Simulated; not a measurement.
`[NH2][Ga]([SH])[SiH2]F`. The species carries charge 0 and has multiplicity 1.

```xyz
10

N     0.683    1.205    1.285
Ga    0.417    0.206   -0.203
S     1.878    0.422   -1.850
Si   -1.445   -1.302   -0.392
F    -2.327   -1.207    0.952
H     1.441    1.851    1.418
H     0.067    1.170    2.079
H     2.632    1.332   -1.208
H    -2.333   -0.962   -1.535
H    -1.013   -2.716   -0.545
```

**Question.** What are the harmonic wavenumbers in cm⁻¹ at PBE0-D4/def2-TZVP (finite differences of forces, unscaled)? (An estimate is asked.)

**Answer.** The calculation gave: 26, 61, 115, 138, 190, 218, 225, 333, 385, 405, 472, 648, 709, 731, 732, 844, 879, 943, 1559, 2211, 2221, 2712, 3615, 3723.

**Question.** Is this a minimum?

**Answer.** Yes, all 24 modes are real.

**Question.** Give the ideal-gas thermochemistry at 298.15 K and 1 bar (rigid rotor, harmonic oscillator; point group Cs, symmetry number 1).

**Answer.** Zero-point energy 144.1 kJ/mol; H(298) − E = 171.3 kJ/mol; entropy 411.8 J/(mol·K), of which translation 172.8, rotation 120.7, vibration 118.3; G(298) − E = 48.5 kJ/mol. Modes under 100 cm⁻¹ are hindered rotations or soft bends, so the harmonic entropy is rough.

Wall times of runs on this molecule (10 atoms): PBE0-D4/def2-TZVP relaxation, 24 s; PBE0-D4/def2-TZVP vibrational analysis, 81 s. They ran on 4 threads (processor not recorded). The program was a development build.
